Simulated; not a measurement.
Values are calculated unless marked as measured or tabulated.
The fermium ion Fm+, configuration [Rn] 5f13 (not the ground configuration).

Level of theory: Dirac Kohn-Sham, BLYP, spin-unpolarised, spherical densities, point nucleus; open shells fill j = l - 1/2 first (a radial shooting solver on a logarithmic mesh with Libxc functionals).

Energy parts (hartree):
| part | energy |
|---|---|
| total | -34924.4498 |
| kinetic | 45301.6891 |
| electron-nucleus | -92521.2206 |
| Hartree | 12858.3587 |
| exchange-correlation | -563.2770 |

Orbitals (lengths in bohr, moments of r in powers of bohr; r(max) is where P^2 peaks):
orbital	occ.	eigenvalue (hartree)	r(max)
1s1/2	2	-5239.700	0.006885
2s1/2	2	-1010.928	0.04243
2p1/2	2	-976.7226	0.02950
2p3/2	4	-761.4522	0.03955
3s1/2	2	-261.6917	0.1205
3p1/2	2	-246.2658	0.1110
3p3/2	4	-195.5764	0.1307
3d3/2	4	-172.2261	0.09983
3d5/2	6	-162.5075	0.1049
4s1/2	2	-69.74330	0.2672
4p1/2	2	-62.65091	0.2625
4p3/2	4	-48.89027	0.2999
4d3/2	4	-37.95297	0.2864
4d5/2	6	-35.51579	0.2967
4f5/2	6	-21.10006	0.2476
4f7/2	8	-20.42321	0.2520
5s1/2	2	-16.00906	0.5435
5p1/2	2	-13.09553	0.5549
5p3/2	4	-9.53078	0.6293
5d3/2	4	-5.33657	0.6661
5d5/2	6	-4.81205	0.6894
6s1/2	2	-2.26786	1.145
6p1/2	2	-1.42210	1.245
6p3/2	4	-0.90825	1.479
5f5/2	6	-0.27769	0.8218
5f7/2	7	-0.20983	0.8406

The highest occupied level is 5f7/2 at -5.710 eV. The density falls to 0.001 e/bohr^3 at r = 3.85 bohr. Summed over all electrons, <r^2> = 59.98 bohr^2, which gives a Langevin (diamagnetic) susceptibility term of -47.5 x 10^-6 cm^3/mol.

Run time: the run behind this took 0.29 s of wall time on one thread (processor not recorded).
